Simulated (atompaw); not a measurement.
How hard is this Rb (Z = 37) PAW (atompaw) potential?

- Element: Rb (Z = 37)
- Generator: atompaw 4.2.0.5
- Type: PAW
- Functional: PBE
- Relativity: scalar-relativistic
- Frozen core: [Kr]
- Valence charge: 1
- Reference configuration: 5s1 5p0
- Partial waves: 5s (bound): rc 3.00 bohr; 5s channel at 0.55 Ry: rc 3.00 bohr; 5p (bound, empty): rc 3.00 bohr; 5p channel at 1.25 Ry: rc 3.00 bohr; 4d channel at -0.15 Ry: rc 3.00 bohr
- Local potential: bessel scheme, radius 2.45 bohr
- Core correction: smooth core density matched at 2.20 bohr
- Augmentation charge: besselshape compensation charge, radius 2.20 bohr; PAW radius 3.00 bohr; waves and projectors: custom polynom vanderbiltortho

The pseudo-atom Hamiltonian at the reference potential is diagonalised in spherical Bessel functions j_l(qr) that vanish at 20 bohr, with q² up to the cutoff. All-electron valence levels (Ry): 5s -0.1640, 5p -0.0550.

Problem. How do the lowest levels (Ry) of each channel move with the cutoff, and are there ghosts?

Solution.

```json
{"cutoff (Ry)": "8", "s #1": "-2.6004", "s #2": "-0.1640", "p #1": "-1.1691", "p #2": "-0.0545", "p #3": "0.0539", "d #1": "0.0037", "f #1": "0.0811", "f #2": "0.1985", "Σ f·Δε (mRy)": "0.1"}
{"cutoff (Ry)": "10", "s #1": "-2.6026", "s #2": "-0.1640", "p #1": "-1.1760", "p #2": "-0.0545", "p #3": "0.0539", "d #1": "0.0036", "f #1": "0.0811", "f #2": "0.1985", "Σ f·Δε (mRy)": "0.0"}
{"cutoff (Ry)": "400", "s #1": "-2.6037", "s #2": "-0.1640", "p #1": "-1.1769", "p #2": "-0.0546", "p #3": "0.0539", "d #1": "0.0036", "f #1": "0.0811", "f #2": "0.1985", "Σ f·Δε (mRy)": "0.0"}
```

Result: ghost states, extra bound levels that the all-electron valence spectrum of the same l lacks: s at -35.4 eV, p at -16.0 eV (a true bound ghost makes a file unfit for plane-wave use); 10 mRy is reached at 6 Ry and 1 mRy at 6 Ry.

Run time: the atompaw run behind this needed 11 s (wall time) on one thread (processor not recorded).
